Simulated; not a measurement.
Values are calculated unless marked as measured or tabulated.
Fractional charge and spin in the 7p shell of flerovium: the spin-up occupation runs from 0 to 1 and the spin-down occupation from 0 to 1; the fullest corner is Fl, [Rn] 5f14 6d10 7s2 7p(up 1, down 1). Code: a radial shooting solver on a logarithmic mesh with Libxc functionals. Model: scalar-relativistic Kohn-Sham, LDA (Slater exchange, Perdew-Wang correlation), spin-polarised, spherical densities, finite nucleus; Fermi nuclear charge, rms radius of each element as measured or else 0.836 A^(1/3) + 0.57 fm. Energy (eV) minus the two flat planes that join the four corners (they meet along the diagonal where the two added fractions sum to one electron); zero is where a piecewise linear energy would lie.

\begin{tabular}{lrrrrr}
down \ up & 0 & 0.25 & 0.5 & 0.75 & 1 \\ \hline
0 & 0.000 & -0.623 & -0.828 & -0.618 & 0.000 \\
0.25 & -0.623 & -0.785 & -0.538 & 0.112 & -0.543 \\
0.5 & -0.828 & -0.538 & 0.149 & -0.474 & -0.716 \\
0.75 & -0.618 & 0.112 & -0.474 & -0.684 & -0.530 \\
1 & 0.000 & -0.543 & -0.716 & -0.530 & 0.000 \\
\end{tabular}

Corners above the fullest one (they belong to Fl+ and the next ion): (up 1, down 0) 6.238 eV, (up 0, down 1) 6.238 eV, (up 0, down 0) 19.276 eV. With half an added electron in each spin the energy lies 0.149 eV from the planes, and with half an added electron in spin up alone -0.828 eV. The planes are only a guide here: the flat-plane condition holds for ground states with one frontier orbital, while this shell is degenerate and averaged over m.

Time and hardware: 15 timed runs behind this took 0.39 to 0.42 s of wall time each (median 0.41 s), on one thread (processor not recorded).
